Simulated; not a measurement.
Species: C$_{3}$H$_{2}$N$_{2}$, SMILES `N#CCC#N` (charge 0, multiplicity 1).

Question: Give a relaxed geometry from B3LYP-D3(BJ)/def2-TZVP.

Answer: This is not unique; one that fits is the end point of this relaxation (other conformers can exist; outside a Z-matrix the atoms follow the SMILES, hydrogens last).
Bonded distances (Å): N1–C2 1.148, C2–C3 1.463, C3–C4 1.463, C3–H6 1.093, C3–H7 1.093, C4–N5 1.148. Angles (°): N1–C2–C3 178.7, C2–C3–C4 112.9, C2–C3–H6 109.1, C2–C3–H7 109.1, C4–C3–H6 109.1, C4–C3–H7 109.1, H6–C3–H7 107.3, C3–C4–N5 178.7.
